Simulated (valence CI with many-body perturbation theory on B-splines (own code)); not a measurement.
The numbers below are computed, except where a source is named.
Level structure of Mt XCVI

Level of theory: valence CI with perturbative core correlation (CI+MBPT): four valence electrons over a frozen Dirac-Fock core [Ne], a basis of 11 s, 11 p, 10 d, 8 f, 5 g, 2 h functions for each j, with the one-electron correlation potential Σ1 (screened to all orders), the two-electron term Σ2, the three-electron term Σ3, Breit, model QED; selected single and double excitations, second order for the rest, scaled by the run's own slope (own B-spline code, finite nucleus).

The last digits are not significant, and no measured levels were compared; by estimate large intervals hold to a few tenths of a per cent, small ones and those within an open d or f shell to about a per cent. Among the levels kept, up to 700 cm⁻¹ of a level comes from second order outside the variational space, and about a tenth of that is noise between levels of different J, which matters for small intervals.

Levels 136 to 177 of 177, with energies above the lowest level, (3s^2 3p1/2^2) J=0. "Leading %" is the weight of the configuration and term that name the level; weights of strongly mixed levels are sums over their largest components and can fall short, so below about 35 % the name and the second component can differ from the true leading terms, or belong to a minority configuration. In the jj column 3d3/2^4 stands for four electrons in 3d with j = 3/2.

| No. | Configuration | Term | J | E (× 10³ cm⁻¹) | Leading % | Second component | Leading jj | g |
| --- | --- | --- | --- | --- | --- | --- | --- | --- |
| 136 | 3s 3p2 3d | 3D | 1 | 68441 | 35 | 18 % 3s 3p2 3d 3P | 3s 3p3/2^2 3d3/2 (81 %) | 1.059 |
| 137 | 3s 3p2 3d | 3F | 2 | 68513 | 24 | 20 % 3p4 1D | 3s 3p3/2^2 3d3/2 (70 %) | 1.040 |
| 138 | 3s 3p2 4s | 5P | 1 | 69293 | 39 | 33 % 3s 3p2 4s 3S | 3s 3p1/2^2 4s (100 %) | 1.979 |
| 139 | 3s 3p2 4s | 3P | 0 | 69521 | 67 | 33 % 3s 3p2 4s 1S | 3s 3p1/2^2 4s (100 %) |  |
| 140 | 3p3 3d | 3F° | 2 | 70171 | 36 | 18 % 3p3 3d 3D° | 3p1/2 3p3/2^2 3d3/2 (78 %) | 1.004 |
| 141 | 3p3 3d | 5D° | 1 | 70246 | 38 | 30 % 3p3 3d 3D° | 3p1/2 3p3/2^2 3d3/2 (86 %) | 1.017 |
| 142 | 3p3 3d | 5D° | 0 | 70308 | 46 | 21 % 3p3 3d 3P° | 3p1/2 3p3/2^2 3d3/2 (84 %) |  |
| 143 | 3p3 3d | 3F° | 3 | 70372 | 32 | 29 % 3p3 3d 3G° | 3p1/2 3p3/2^2 3d3/2 (92 %) | 1.024 |
| 144 | 3p3 3d | 3G° | 4 | 70373 | 40 | 32 % 3p3 3d 1G° | 3p1/2 3p3/2^2 3d3/2 (81 %) | 1.034 |
| 145 | 3s 3p2 4p | 3P° | 0 | 70404 | 54 | 39 % 3s 3p2 4p 5D° | 3s 3p1/2^2 4p1/2 (100 %) |  |
| 146 | 3s 3p2 4p | 3P° | 1 | 70406 | 33 | 19 % 3s 3p2 4p 5D° | 3s 3p1/2^2 4p1/2 (100 %) | 1.312 |
| 147 | 3s 3p 3d2 | 5D° | 1 | 70545 | 26 | 14 % 3s 3p 3d2 5F° | 3s 3p3/2 3d3/2^2 (69 %) | 1.119 |
| 148 | 3p3 3d | 5D° | 2 | 70546 | 17 | 14 % 3s 3p 3d2 5F° | 3s 3p3/2 3d3/2^2 (54 %) | 1.154 |
| 149 | 3s 3p 3d2 | 5F° | 3 | 70623 | 13 | 12 % 3p3 3d 3D° | 3s 3p3/2 3d3/2^2 (58 %) | 1.129 |
| 150 | 3p3 3d | 3F° | 2 | 70659 | 61 | 16 % 3p3 3d 1D° | 3p1/2 3p3/2^2 3d3/2 (88 %) | 0.783 |
| 151 | 3s 3p 3d2 | 5D° | 0 | 70746 | 61 | 20 % 3s 3p 3d2 3P° | 3s 3p3/2 3d3/2^2 (84 %) |  |
| 152 | 3s 3p 3d2 | 5G° | 3 | 70848 | 13 | 11 % 3s 3p 3d2 3G° | 3s 3p3/2 3d3/2^2 (64 %) | 1.032 |
| 153 | 3s 3p 3d2 | 3F° | 4 | 70885 | 23 | 22 % 3s 3p 3d2 3G° | 3s 3p3/2 3d3/2^2 (81 %) | 1.112 |
| 154 | 3p3 3d | 3P° | 1 | 70916 | 16 | 15 % 3p3 3d 3S° | 3p1/2 3p3/2^2 3d3/2 (64 %) | 1.064 |
| 155 | 3s 3p 3d2 | 5F° | 2 | 70931 | 13 | 11 % 3p3 3d 3D° | 3s 3p3/2 3d3/2^2 (65 %) | 1.180 |
| 156 | 3p3 3d | 3D° | 1 | 71056 | 17 | 16 % 3p3 3d 3P° | 3p1/2 3p3/2^2 3d3/2 (66 %) | 1.100 |
| 157 | 3s 3p2 3d | 5F | 5 | 71208 | 65 | 35 % 3s 3p2 3d 3G | 3s 3p3/2^2 3d5/2 (100 %) | 1.298 |
| 158 | 3s 3p 3d2 | 3P° | 2 | 71241 | 23 | 12 % 3s 3p 3d2 5P° | 3s 3p3/2 3d3/2^2 (66 %) | 1.380 |
| 159 | 3s 3p2 3d | 3F | 4 | 71257 | 50 | 37 % 3s 3p2 3d 5D | 3s 3p3/2^2 3d5/2 (100 %) | 1.305 |
| 160 | 3s 3p 3d2 | 3F° | 2 | 71379 | 33 | 14 % 3s 3p 3d2 1D° | 3s 3p3/2 3d3/2^2 (81 %) | 0.907 |
| 161 | 3s 3p 3d2 | 3D° | 1 | 71384 | 22 | 10 % 3p3 3d 3D° | 3s 3p3/2 3d3/2^2 (74 %) | 0.828 |
| 162 | 3s 3p 3d2 | 3G° | 3 | 71450 | 28 | 12 % 3s 3p 3d2 1F° | 3s 3p3/2 3d3/2^2 (70 %) | 0.987 |
| 163 | 3s 3p2 3d | 3P | 0 | 71576 | 71 | 24 % 3s 3p2 3d 1S | 3s 3p3/2^2 3d5/2 (99 %) |  |
| 164 | 3s 3p2 3d | 3P | 1 | 71656 | 44 | 18 % 3s 3p2 3d 3S | 3s 3p3/2^2 3d5/2 (99 %) | 1.465 |
| 165 | 3s 3p2 3d | 3D | 3 | 71675 | 41 | 19 % 3s 3p2 3d 1F | 3s 3p3/2^2 3d5/2 (99 %) | 1.227 |
| 166 | 3s 3p 3d2 | 1P° | 1 | 71818 | 16 | 14 % 3s 3p 3d2 3D° | 3s 3p3/2 3d3/2^2 (74 %) | 1.048 |
| 167 | 3s 3p2 3d | 3P | 2 | 71882 | 35 | 29 % 3s 3p2 3d 3D | 3s 3p3/2^2 3d5/2 (99 %) | 1.316 |
| 168 | 3s 3p2 3d | 3D | 3 | 71892 | 73 | 6 % 3s 3p2 3d 3F | 3s 3p3/2^2 3d5/2 (100 %) | 1.278 |
| 169 | 3s 3p2 3d | 3F | 4 | 71955 | 60 | 17 % 3s 3p2 3d 1G | 3s 3p3/2^2 3d5/2 (100 %) | 1.159 |
| 170 | 3s 3p2 3d | 3D | 3 | 72061 | 50 | 17 % 3s 3p2 3d 1F | 3s 3p3/2^2 3d5/2 (99 %) | 1.246 |
| 171 | 3s 3p2 3d | 1D | 2 | 72098 | 45 | 29 % 3s 3p2 3d 3D | 3s 3p3/2^2 3d5/2 (99 %) | 1.058 |
| 172 | 3s 3p2 3d | 1P | 1 | 72252 | 36 | 28 % 3s 3p2 3d 3P | 3s 3p3/2^2 3d5/2 (99 %) | 1.023 |
| 173 | 3s 3p2 3d | 1D | 2 | 72403 | 33 | 26 % 3s 3p2 3d 3P | 3s 3p3/2^2 3d5/2 (99 %) | 1.109 |
| 174 | 3p2 3d2 | 3F | 2 | 73065 | 24 | 23 % 3p2 3d2 5G | 3p1/2 3p3/2 3d3/2^2 (95 %) | 0.792 |
| 175 | 3p2 3d2 | 5F | 1 | 73142 | 50 | 35 % 3p2 3d2 3D | 3p1/2 3p3/2 3d3/2^2 (98 %) | 0.322 |
| 176 | 3p2 3d2 | 3G | 3 | 73198 | 34 | 26 % 3p2 3d2 5G | 3p1/2 3p3/2 3d3/2^2 (99 %) | 0.900 |
| 177 | 3p2 3d2 | 3H | 4 | 73226 | 38 | 18 % 3p2 3d2 1G | 3p1/2 3p3/2 3d3/2^2 (99 %) | 0.953 |

Timing: the calculation behind this needed 3.5 min of wall time on one thread of Arm Neoverse N1. The host was shared with other jobs, which can slow a run.
